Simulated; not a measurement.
Values are calculated unless marked as measured or tabulated.
Q: Successive ionisation energies (eV) of one element, from differences of total energies of ions in their ground configurations, starting at charge 44: 2402.2, 2469.4, 2537.0, 2604.8, 2672.9, 2759.1, 2829.4, 2900.0, 2970.9, 3041.9, 3314.6, 3381.9, 3448.3, 3534.5, 3603.0, 3670.6, 3848.6, 3922.5, 6998.6, 7159.7, 7321.5, 7484.0. Level of theory: non-relativistic Kohn-Sham, PBE, spin-polarised, spherical densities, point nucleus; open shells are filled with parallel spins first (spin-orbit coupling, left out, can overturn this in heavy ions); relativity is left out, which matters for an element this heavy (a radial shooting solver on a logarithmic mesh with Libxc functionals). Which element is it?

A: Thorium (Z = 90). The first species listed is Th44+ in [Kr] 4d10, the last Th65+ in [Ar] 3d7.

Time and hardware: 23 timed runs behind this took 0.09 to 0.14 s of wall time each (median 0.13 s), on one thread (processor not recorded).
